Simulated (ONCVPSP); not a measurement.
## Te: ONCV pseudisation with PBE, non-relativistic reference atom.

```json
{
  "Element": "Te",
  "Generator": "ONCVPSP 4.0.1",
  "Type": "optimised norm-conserving Vanderbilt (ONCV)",
  "Functional": "PBE",
  "Relativity": "non-relativistic",
  "Frozen core": "[Kr] 4d10",
  "Valence charge": "6",
  "Reference configuration": "5s2 5p4",
  "Partial waves": "5s: rc 1.95 bohr, ncon 3, nbas 7, qcut 3.2 1/bohr, 2 projectors, debl 1 Ha; 5p: rc 1.75 bohr, ncon 4, nbas 8, qcut 3.9 1/bohr, 3 projectors, debl 0.7 Ha; d scattering state at 0.2 Ha: rc 1.80 bohr, ncon 5, nbas 8, qcut 6.1 1/bohr, 2 projectors, debl 2 Ha",
  "Local potential": "polynomial inside 1.45 bohr (lpopt 5, dvloc0 2 Ha)",
  "Core correction": "Teter function, parameters optimised by the program"
}
```

All-electron outer shells of the reference configuration (PBE, non-relativistic, ld1.x):

| shell | level (eV) | outermost node (bohr) | outermost maximum (bohr) |
| --- | --- | --- | --- |
| 4p | -111.79 | 0.39 | 0.75 |
| 4d | -43.71 | 0.36 | 0.81 |
| 5s | -13.96 | 0.95 | 1.87 |
| 5p | -6.02 | 1.01 | 2.20 |

Problem. Does the generator finish with these settings?

Solution. No. ONCVPSP 4.0.1 stopped with "ERROR pspot: first pseudo wave function has node, program will stop": the optimised pseudo-wave of the first projector has a node, so the radial equation cannot be inverted for a potential. It happened in the d channel.

Run time: the ONCVPSP run behind this lasted 1.4 s of wall time on one thread (processor not recorded).
